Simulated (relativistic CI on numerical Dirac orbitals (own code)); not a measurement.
# Line list: Electric-dipole lines, Fl104+

These numbers are calculated, not measured: Dirac-Coulomb-Breit CI, separate exchange-only KLI orbitals for each configuration, model QED (radiative potential, 1s self-energy scaled to tabulated hydrogen-like ionisation energies up to Z = 110 and extrapolated), unscaled Slater integrals (own radial code, finite nucleus).

CI space (outside the closed core 1s2): 2s2 2p6, 2s2 2p5 3s, 2s2 2p5 3p, 2s2 2p5 3d, 2s 2p6 3s, 2s2 2p5 4s, 2s2 2p5 4p, 2s2 2p4 3s2, 2s 2p6 3p, 2s2 2p5 4d, 2s2 2p5 4f, 2s 2p6 3d, 2s2 2p4 3s 3p, 2s2 2p5 5s, 2s2 2p4 3s 3d, 2s2 2p5 5p, 2s2 2p4 3p2, 2s2 2p5 5d, 2s2 2p5 5f, 2s2 2p5 5g, 2s2 2p4 3p 3d, 2s2 2p4 3d2, 2s 2p5 3s2, 2s 2p6 4s, 2s 2p5 3s 3p, 2s 2p6 4p, 2s 2p6 4d, 2s 2p6 4f, 2s 2p5 3s 3d, 2s 2p5 3p2, 2s 2p5 3p 3d, 2s 2p6 5s, 2s 2p6 5p, 2s 2p6 5d, 2s 2p6 5f, 2s 2p6 5g. Levels of other configurations are missing.

```csv
λ vac (nm),Lower,Upper,A (s⁻¹),log gf,S velocity/length
0.05237,2s2 2p5 3s 3P°_2 [2],2s2 2p4 3s 3d 3D_3 [162],5.21e+15,0.18,1.00
0.05238,2s2 2p5 3p 3D_2 [4],2s2 2p4 3p 3d 3F°_3 [177],5.14e+15,0.17,1.00
0.05253,2s2 2p5 3s 1P°_1 [3],2s2 2p4 3s 3d 1D_2 [161],9.51e+15,0.29,1.00
0.05253,2s2 2p5 3s 1P°_1 [3],2s2 2p4 3s 3d 3P_1 [160],9.95e+15,0.09,0.99
0.05254,2s2 2p5 3s 3P°_2 [2],2s2 2p4 3s 3d 3P_2 [159],1.04e+16,0.33,0.99
0.05255,2s2 2p5 3s 3P°_2 [2],2s2 2p4 3s 3d 3D_3 [158],1.11e+16,0.51,1.00
0.05257,2s2 2p5 3p 3P_1 [5],2s2 2p4 3p 3d 3D°_2 [173],6.75e+15,0.15,0.99
0.05257,2s2 2p5 3p 3D_2 [4],2s2 2p4 3p 3d 3F°_3 [172],1.10e+16,0.50,1.00
0.05258,2s2 2p5 3p 3D_2 [4],2s2 2p4 3p 3d 3P°_2 [170],6.96e+15,0.16,0.99
0.05288,2s2 2p6 1S_0 [1],2s2 2p5 3d 1P°_1 [17],1.68e+16,0.32,1.00
0.14858,2s2 2p5 3p 3D_3 [6],2s2 2p5 4d 3F°_4 [30],8.29e+14,0.39,1.00
0.15286,2s2 2p5 3d 3F°_3 [11],2s2 2p5 4f 3G_4 [34],1.70e+15,0.73,1.00
0.15315,2s2 2p5 3d 3D°_2 [13],2s2 2p5 4f 3F_3 [37],1.36e+15,0.52,0.99
0.16289,2s2 2p5 3d 3F°_4 [14],2s2 2p5 4f 3G_5 [40],1.69e+15,0.87,1.00
0.16313,2s2 2p5 3d 1D°_2 [15],2s2 2p5 4f 1F_3 [42],1.38e+15,0.59,0.99
0.16344,2s2 2p5 3d 3D°_3 [16],2s2 2p5 4f 3F_4 [43],1.50e+15,0.73,0.99
0.16442,2s2 2p5 3d 1P°_1 [17],2s2 2p5 4f 1D_2 [41],1.34e+15,0.43,0.99
0.32887,2s2 2p5 4d 3F°_3 [27],2s2 2p5 5f 3G_4 [66],2.97e+14,0.64,1.00
0.33158,2s2 2p5 3p 3D_2 [4],2s2 2p5 3d 3F°_3 [11],1.37e+14,0.20,1.01
0.33183,2s2 2p5 3s 3P°_2 [2],2s2 2p5 3p 3D_3 [6],1.82e+14,0.32,1.01
0.34788,2s2 2p5 4d 3F°_4 [30],2s2 2p5 5f 3G_5 [70],3.13e+14,0.80,1.00
0.34875,2s2 2p5 4d 3D°_3 [32],2s2 2p5 5f 3F_4 [73],2.80e+14,0.66,1.00
0.35245,2s2 2p5 4f 3G_4 [34],2s2 2p5 5g 3H°_5 [74],5.16e+14,1.02,1.00
0.35281,2s2 2p5 4f 3F_2 [36],2s2 2p5 5g 3G°_3 [76],4.19e+14,0.74,1.00
0.35296,2s2 2p5 4f 3F_3 [37],2s2 2p5 5g 3G°_4 [77],4.59e+14,0.89,1.00
0.36107,2s2 2p5 4f 3G_5 [40],2s2 2p5 5g 3H°_6 [78],5.17e+14,1.12,1.00
0.36144,2s2 2p5 4f 1D_2 [41],2s2 2p5 5g 1F°_3 [79],4.61e+14,0.80,1.00
0.36145,2s2 2p5 4f 1F_3 [42],2s2 2p5 5g 1G°_4 [80],4.60e+14,0.91,1.00
0.36160,2s2 2p5 4f 3F_4 [43],2s2 2p5 5g 3G°_5 [81],4.81e+14,1.02,1.00
0.81651,2s2 2p5 4s 3P°_2 [18],2s2 2p5 4p 3D_3 [22],4.29e+13,0.48,1.02
```

Terms are leading LS components. Brackets give the number of a level in order of energy, since labels repeat. The list gives strong lines, with weight on those to low levels, among the lowest 195 of 838 levels, so that lines to higher ones, which can be the strongest, are missing. Levels whose partners in the same complex of configurations lie outside the list can be far off, and so can their lines. Rates are taken at the computed energies, electric ones in the length gauge. A velocity-to-length ratio far from 1 marks an uncertain rate.

At this charge energies of transitions that change n are usually good to better than 1 %, and those within a shell (Δn = 0) to a few per cent.

LS names give the leading component of a level, which can be under half, so a name can repeat, a term be missing and a line seem to break the LS rules.

The run behind this took 5.3 s of wall time on one thread (processor not recorded).
